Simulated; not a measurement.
Molecule: YI, charge 0, multiplicity 1. SMILES: [Y][I]

Atoms: Y1, I2. Bonds: Y1-I2.

Optimised bond lengths (Å) and angles (degrees) at several levels: B3LYP-D3(BJ)/def2-TZVP with the program; PBE0/def2-TZVP with the program; wB97X-V/def2-TZVP with the program.

```json
[
 {"coordinate": "Y1-I2", "B3LYP-D3(BJ)/def2-TZVP": "2.789", "PBE0/def2-TZVP": "2.764", "wB97X-V/def2-TZVP": "2.778"}
]
```
